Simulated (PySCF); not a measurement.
Isomers of C5H7PS, mass 130.001 u with the commonest isotopes. Level of theory: CAM-B3LYP/def2-SVPD in PySCF (dipole) on a GFN2-xTB geometry, gas phase. One conformer each, none proved a minimum here; rigid rotors.

Question: Order these by out-of-plane moment Σ m c² = (Ia + Ib − Ic)/2, smallest first.
A. `[CH3:1][CH2:2][c:3]1[p:4][cH:5][cH:6][s:7]1` with C1–C2–C3–P4 104°
B. `[CH3:1][CH2:2][c:3]1[cH:4][p:5][cH:6][s:7]1` with C1–C2–C3–C4 -103°
C. `[CH3:1][PH:2][c:3]1[cH:4][cH:5][s:6][cH:7]1` with C1–P2–C3–C4 75°
D. `c1c(sc(C)p1)C`

Answer: D (3.13 u·Å²), A (18.85 u·Å²), B (19.86 u·Å²), C (31.64 u·Å²).

Question: Order these by radius of gyration √(Σ m r²/M), largest first.
A. `[CH3:1][CH2:2][c:3]1[cH:4][p:5][cH:6][s:7]1` with C1–C2–C3–C4 -103°
B. `Cc1cpc(C)s1`
C. `[CH3:1][PH:2][c:3]1[cH:4][cH:5][s:6][cH:7]1` with C1–P2–C3–C4 75°

Answer: C (2.077 Å), A (1.954 Å), B (1.895 Å).

Question: Order these by rotational constant A, smallest first.
A. `[CH3:1][CH2:2][c:3]1[p:4][cH:5][cH:6][s:7]1` with C1–C2–C3–P4 104°
B. `[CH3:1][CH2:2][c:3]1[cH:4][p:5][cH:6][s:7]1` with C1–C2–C3–C4 -103°
C. `CC1=CP=C(C)S1`
D. `[CH3:1][PH:2][c:3]1[cH:4][cH:5][s:6][cH:7]1` with C1–P2–C3–C4 75°

Answer: A (2930 MHz), C (3134 MHz), B (3594 MHz), D (4685 MHz).

```csv
SMILES,point group,Ia (u·Å²),Ib (u·Å²),Ic (u·Å²),κ,μa (D),μb (D),μc (D)
CPc1ccsc1,C1,107.88,484.45,529.05,-0.95,0.10,0.34,1.01
Cc1cpc(C)s1,Cs,161.26,308.58,463.59,-0.46,1.11,0.92,0.00
CCc1cpcs1,C1,140.64,375.41,476.33,-0.77,1.83,0.09,0.20
CCc1pccs1,C1,172.49,308.43,443.21,-0.44,0.16,1.00,0.09
```

Time and hardware: 4 timed runs behind this (TDDFT CAM-B3LYP/def2-SVPD; inputs of 14 atoms) took 36 to 68 s of wall time each, on one thread of various Arm Neoverse processors. The hosts were shared, so the times are rough.
